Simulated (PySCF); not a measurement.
**Computed vibrations of [Dy(CO)]3+**

[Dy(CO)]3+ (singlet in the valence; each metal's 4f electrons, 9 of them, lie in its core potential, out of spins and levels). PySCF 2.14.0, RKS PBE0, Dy lcecp-1-SVP with ECP55, C def2-SVP, O def2-SVP; non-relativistic Hamiltonian with scalar-relativistic core potentials where named; density fitting; no spin-orbit coupling. Central differences of gradients.

```xyz
3

Dy    0.0000    0.0000   -0.4654
C     0.0000    0.0000    2.0905
O     0.0000    0.0000    3.2014
```

Run from Python with OMP_NUM_THREADS=2. Where DIIS fails, smearing, a level shift and second-order steps follow.
It took 7.8 s on 2 threads of Arm Neoverse V1, on a shared host.

Question: What are the harmonic wavenumbers and infrared intensities?

Answer: Modes are labelled in C∞v; negative numbers are unstable modes, those under 60 cm⁻¹ near the noise; a finer grid moves soft modes by up to 10 cm⁻¹.
```
cm⁻¹  km/mol  symmetry
 265     0.1         π
 265     0.1         π
 266    10.7        σ+
2415     2.3        σ+
```

Question: Is this a minimum?

Answer: Yes. Ideal gas at 298.15 K and 1 bar: S = 284.8 J/(mol K), Cp = 50.9 J/(mol K), H − H(0 K) = 12.3 kJ/mol (rigid rotor, harmonic modes, spin degeneracy alone, that of the 4f electrons in the core included).

An lcecp potential fixes the number of 4f electrons, so in runs with it no electron can move into or out of that shell.
